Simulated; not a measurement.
A set of 12 reactions (substitution), with CCSD(T)/CBS values in kJ/mol:

| reaction | ΔE |
| --- | --- |
| `C[CH2][In]([Cl])[Cl]` + `[NH2][Cd][SH]` → `C[S][Cd][NH2]` + `[CH3][In]([Cl])[Cl]` | 17.6 |
| `C#[C][Al]([CH3])[C]#C` + `CC(O)F` → `C#COC(C)F` + `C#[C][AlH][CH3]` | 178.1 |
| `CC[SiH2]F` + `[SiH3][AsH2]` → `CC[AsH][SiH3]` + `F[SiH3]` | 32.2 |
| `CCNC=S` + `OC=S` → `S=COC=S` + `CCN` | 80.7 |
| `C#[C][Al]([CH3])[F]` + `O[SiH2]N[SiH2]Cl` → `CO[SiH2]N[SiH2]Cl` + `C#[C][AlH][F]` | 104.2 |
| `[SiH3]C1C=C1` + HI → `IC1C=C1` + SiH₄ | 12.7 |
| `CNB(C)N` + `C[O][Sn][OH]` → `C[O][Sn][O]C` + `CB(N)N` | 26.1 |
| `C=C(F)C(=N)O` + CH₃NH₂ → `C=C(F)NC` + `N=CO` | -2.6 |
| `[CH3][GeH]([CH3])[C]#N` + `[CH3][Ge]([OH])([OH])[OH]` → `C[O][Ge]([CH3])([OH])[OH]` + `[CH3][GeH2][C]#N` | 96.8 |
| `N=C(Br)C=O` + HCl → `N=C(Cl)C=O` + HBr | 5.2 |
| `CBCCF` + `C=C(O)S` → `C=C(O)SCF` + `CBC` | -1.2 |
| `N=C(O)CCO` + `NCS` → `NCSCO` + `CC(=N)O` | -11.5 |

Gas-phase electronic energies from the program, PBE0-D4/def2-TZVP geometries. CBS: MP2 limit from def2 TZ/QZ plus the TZ coupled-cluster correction, frozen cores. This one scheme is used for every species. Functionals use def2-TZVPP. B3LYP here is the variant with VWN-RPA as its local correlation; programs differ in this. def2 core potentials past Kr. For As, Br, Cd, Ge, I, In, Sn outer-core shells are correlated without core-valence functions, which leaves a few kJ/mol of doubt a bond. Scalar relativity is left out up to krypton. One conformer a species, not always the lowest.

Task: Give the mean, mean absolute and largest difference (level minus CCSD(T)/CBS, kJ/mol) for: PBE0-D4, B3LYP-D4, ωB97X-V, ωB97M-V, PBE0, B3LYP, HF/def2-TZVPP, SCS-MP2/def2-TZVPP, CCSD/def2-TZVPP, MP2/def2-QZVPP, SCS-MP2/def2-QZVPP, HF/CBS(def2), MP2/CBS(def2), CCSD/CBS(def2). (Best estimate.)

Result: The calculation gave: 
| level | mean | mean absolute | largest |
| --- | --- | --- | --- |
| PBE0-D4 | -2.4 | 5.0 | -19.6 |
| B3LYP-D4 | -4.8 | 6.1 | -16.3 |
| ωB97X-V | -3.1 | 5.2 | -17.0 |
| ωB97M-V | -1.3 | 3.8 | -11.3 |
| PBE0 | -2.1 | 5.2 | -19.0 |
| B3LYP | -4.3 | 5.9 | -15.0 |
| HF/def2-TZVPP | -3.5 | 7.6 | -15.3 |
| SCS-MP2/def2-TZVPP | -1.8 | 2.4 | -5.9 |
| CCSD/def2-TZVPP | 0.1 | 2.7 | 5.8 |
| MP2/def2-QZVPP | 0.2 | 3.1 | 7.1 |
| SCS-MP2/def2-QZVPP | -1.4 | 1.8 | -4.7 |
| HF/CBS(def2) | -3.6 | 7.9 | -15.9 |
| MP2/CBS(def2) | 0.5 | 3.9 | 8.3 |
| CCSD/CBS(def2) | 0.6 | 1.3 | 3.3 |

The largest T1 diagnostic in the set is 0.018, for `S=COC=S` (customary mark 0.02).

CCSD(T)/CBS is a level of theory with its own doubt, and the functionals carry their triple-zeta basis error, so these figures describe this set and don't rank the functionals.

Wall-clock times of runs on species here (2 to 14 atoms): PBE0-D4/def2-TZVPP single point (48 runs), 0.2 to 12 s each on 2 to 4 threads, plus one NVIDIA H100 GPU for 2 of the runs; B97M-V/def2-TZVPP single point (37 runs), 0.7 to 36 s each on 2 to 4 threads; MP2/def2-QZVPP single point (38 runs), 4.9 to 53 s each on 2 to 4 threads, plus one NVIDIA H100 GPU for 3 of the runs; PBE0-D4/def2-TZVP vibrational analysis (37 runs), 1.5 s to 4.5 min each on 2 to 4 threads, plus one NVIDIA H100 GPU for 2 of the runs. They ran on various AMD EPYC, Arm Neoverse and Intel Xeon processors (where recorded). Some hosts and some GPUs were shared with other jobs. The program was a development build.
